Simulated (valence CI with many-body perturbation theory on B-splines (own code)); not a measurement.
**Cm⁹¹⁺: electric-dipole lines**

Calculated by configuration interaction combined with many-body perturbation theory (CI+MBPT): three valence electrons over a frozen Dirac-Fock core [He], radial functions for each j: 11 s, 11 p, 9 d, 7 f, 5 g, 2 h, 1 i, with the one-electron correlation potential Σ1 (screened to all orders), the two-electron term Σ2, the three-electron term Σ3, Breit, model QED; selected single and double excitations, second order for the rest (own B-spline code, finite nucleus).

No measured spectrum was set against this ion. As an estimate, large intervals hold to a few tenths of a per cent, small ones and those within an open d or f shell to about a per cent.

Lines 101 to 150 of 255 in falling wavelength, among levels below 28147 eV, chosen from the strongest by gf and those to the six lowest levels. Wavelengths and rates use the calculated energies. Electric multipoles are in the length gauge, E1 and E2 with the static RPA response of the core. Weak lines are less certain than strong ones. Lines between different terms over intervals too small for the method are left out, as are lines whose strength nearly cancels. The highest levels of a list are the least certain.

Levels are named by their leading jj configuration (3d3/2^4 stands for four electrons in 3d with j = 3/2), which in mixed levels can hold well under half, so a name can repeat and another be missing. Letters in brackets count levels of one name in rising energy.

| λ vac (Å) | Upper | Lower | A (s⁻¹) | S (a.u.) |
| --- | --- | --- | --- | --- |
| 2.239 | (2s 2p3/2^2) J=1/2 | (2s^2 2p3/2) J=3/2 | 1.51e+14 | 1.67e-03 |
| 2.238 | (2s 2p3/2^2) J=3/2 | (2s^2 2p3/2) J=3/2 | 2.92e+14 | 6.47e-03 |
| 2.233 | (2p1/2 2p3/2^2) J=5/2 | (2s 2p1/2 2p3/2) J=5/2 | 1.36e+14 | 4.50e-03 |
| 2.224 | (2p1/2 2p3/2^2) J=3/2 | (2s 2p1/2 2p3/2) J=3/2 [a] | 1.44e+14 | 3.13e-03 |
| 2.184 | (2s^2 4f5/2) J=5/2 | (2s^2 3d5/2) J=5/2 | 7.50e+13 | 2.31e-03 |
| 2.158 | (2s^2 4f7/2) J=7/2 | (2s^2 3d5/2) J=5/2 | 1.05e+15 | 4.16e-02 |
| 2.089 | (2s 2p1/2 4d3/2) J=5/2 | (2s 2p1/2 3p3/2) J=5/2 | 7.99e+13 | 2.16e-03 |
| 2.055 | (2s^2 4f5/2) J=5/2 | (2s^2 3d3/2) J=3/2 | 1.02e+15 | 2.62e-02 |
| 2.034 | (2s^2 4d5/2) J=5/2 | (2s^2 3p3/2) J=3/2 | 4.96e+14 | 1.24e-02 |
| 1.801 | (2p1/2^2 4p1/2) J=1/2 | (2p1/2^2 3s) J=1/2 | 3.05e+14 | 1.76e-03 |
| 1.794 | (2s 2p1/2 4p1/2) J=3/2 | (2s 2p1/2 3s) J=3/2 | 1.70e+14 | 1.94e-03 |
| 1.791 | (2s^2 4p1/2) J=1/2 | (2s^2 3s) J=1/2 | 3.01e+14 | 1.71e-03 |
| 1.681 | (2s 2p1/2 4d3/2) J=3/2 [b] | (2s 2p1/2 3p1/2) J=1/2 [b] | 1.95e+14 | 1.82e-03 |
| 1.668 | (2s^2 4d3/2) J=3/2 | (2s^2 3p1/2) J=1/2 | 3.48e+14 | 3.19e-03 |
| 1.666 | (2s 2p1/2 4d3/2) J=3/2 [a] | (2s 2p1/2 3p1/2) J=1/2 [a] | 3.32e+14 | 3.03e-03 |
| 1.664 | (2s 2p1/2 4d3/2) J=5/2 | (2s 2p1/2 3p1/2) J=3/2 | 3.55e+14 | 4.85e-03 |
| 0.8291 | (2s 2p1/2 3s) J=3/2 | (2s 2p1/2 2p3/2) J=3/2 [b] | 1.48e+14 | 1.66e-04 |
| 0.8262 | (2s 2p1/2 3s) J=1/2 [b] | (2s 2p1/2 2p3/2) J=3/2 [b] | 5.44e+14 | 3.03e-04 |
| 0.8228 | (2s 2p1/2 3s) J=3/2 | (2s 2p1/2 2p3/2) J=5/2 | 7.22e+14 | 7.94e-04 |
| 0.8224 | (2s 2p1/2 3s) J=1/2 [a] | (2s 2p1/2 2p3/2) J=3/2 [a] | 8.34e+14 | 4.58e-04 |
| 0.8214 | (2s^2 3s) J=1/2 | (2s^2 2p3/2) J=3/2 | 9.48e+14 | 5.19e-04 |
| 0.8205 | (2s 2p1/2 3s) J=3/2 | (2s 2p1/2 2p3/2) J=3/2 [a] | 5.92e+13 | 6.46e-05 |
| 0.7464 | (2s 2p1/2 3d3/2) J=3/2 [a] | (2s 2p1/2 2p3/2) J=3/2 [b] | 3.38e+14 | 2.78e-04 |
| 0.7447 | (2s 2p1/2 3d3/2) J=5/2 | (2s 2p1/2 2p3/2) J=3/2 [b] | 5.95e+13 | 7.28e-05 |
| 0.7438 | (2s 2p1/2 3d3/2) J=3/2 [b] | (2s 2p1/2 2p3/2) J=3/2 [b] | 1.60e+14 | 1.30e-04 |
| 0.7436 | (2s 2p1/2 3d3/2) J=1/2 | (2s 2p1/2 2p3/2) J=3/2 [b] | 2.35e+14 | 9.53e-05 |
| 0.7397 | (2s 2p1/2 3d3/2) J=5/2 | (2s 2p1/2 2p3/2) J=5/2 | 7.04e+14 | 8.44e-04 |
| 0.7394 | (2s 2p1/2 3d3/2) J=3/2 [a] | (2s 2p1/2 2p3/2) J=3/2 [a] | 3.93e+14 | 3.14e-04 |
| 0.7388 | (2s 2p1/2 3d3/2) J=3/2 [b] | (2s 2p1/2 2p3/2) J=5/2 | 1.74e+14 | 1.38e-04 |
| 0.7380 | (2s^2 3d3/2) J=3/2 | (2s^2 2p3/2) J=3/2 | 7.94e+14 | 6.30e-04 |
| 0.7378 | (2s 2p1/2 3d3/2) J=5/2 | (2s 2p1/2 2p3/2) J=3/2 [a] | 4.32e+13 | 5.13e-05 |
| 0.7369 | (2s 2p1/2 3d3/2) J=3/2 [b] | (2s 2p1/2 2p3/2) J=3/2 [a] | 3.36e+14 | 2.66e-04 |
| 0.7367 | (2s 2p1/2 3d3/2) J=1/2 | (2s 2p1/2 2p3/2) J=3/2 [a] | 1.01e+14 | 4.00e-05 |
| 0.7303 | (2s 2p1/2 3d5/2) J=5/2 [a] | (2s 2p1/2 2p3/2) J=3/2 [b] | 4.82e+14 | 5.56e-04 |
| 0.7290 | (2p1/2 2p3/2 3d5/2) J=3/2 [b] | (2p1/2 2p3/2^2) J=1/2 | 4.24e+15 | 3.24e-03 |
| 0.7288 | (2p1/2 2p3/2 3d5/2) J=1/2 | (2p1/2 2p3/2^2) J=1/2 | 4.42e+15 | 1.69e-03 |
| 0.7286 | (2s 2p1/2 3d5/2) J=3/2 | (2s 2p1/2 2p3/2) J=1/2 | 2.40e+15 | 1.83e-03 |
| 0.7286 | (2s 2p3/2 3d5/2) J=3/2 [a] | (2s 2p3/2^2) J=3/2 | 9.39e+14 | 7.17e-04 |
| 0.7285 | (2s 2p1/2 3d5/2) J=3/2 | (2s 2p1/2 2p3/2) J=3/2 [b] | 5.54e+14 | 4.23e-04 |
| 0.7285 | (2s 2p3/2 3d5/2) J=3/2 [a] | (2s 2p3/2^2) J=1/2 | 9.27e+14 | 7.08e-04 |
| 0.7282 | (2p1/2^2 3d5/2) J=5/2 | (2p1/2^2 2p3/2) J=3/2 | 4.58e+15 | 5.23e-03 |
| 0.7282 | (2s 2p1/2 3d5/2) J=5/2 [b] | (2s 2p1/2 2p3/2) J=3/2 [b] | 3.61e+15 | 4.12e-03 |
| 0.7279 | (2s 2p3/2 3d5/2) J=1/2 | (2s 2p3/2^2) J=1/2 | 3.77e+15 | 1.43e-03 |
| 0.7273 | (2p1/2 2p3/2 3d5/2) J=5/2 [a] | (2p1/2 2p3/2^2) J=5/2 | 1.46e+15 | 1.66e-03 |
| 0.7272 | (2s 2p1/2 3p3/2) J=5/2 | (2s^2 2p3/2) J=3/2 | 6.00e+13 | 6.84e-05 |
| 0.7268 | (2p1/2^2 3p3/2) J=3/2 | (2s 2p1/2 2p3/2) J=1/2 | 1.11e+15 | 8.44e-04 |
| 0.7268 | (2p1/2^2 3p3/2) J=3/2 | (2s 2p1/2 2p3/2) J=3/2 [b] | 2.56e+14 | 1.94e-04 |
| 0.7265 | (2p1/2 2p3/2 3d5/2) J=5/2 [a] | (2p1/2 2p3/2^2) J=3/2 | 1.18e+15 | 1.34e-03 |
| 0.7264 | (2p1/2 2p3/2 3d5/2) J=3/2 [a] | (2p1/2 2p3/2^2) J=3/2 | 2.58e+15 | 1.96e-03 |
| 0.7264 | (2p1/2 2p3/2 3d5/2) J=5/2 [b] | (2p1/2 2p3/2^2) J=5/2 | 1.97e+15 | 2.24e-03 |

Timing: the calculation behind this took 2.6 min of wall time on one thread of Arm Neoverse V1. The host was shared, so the time is rough.
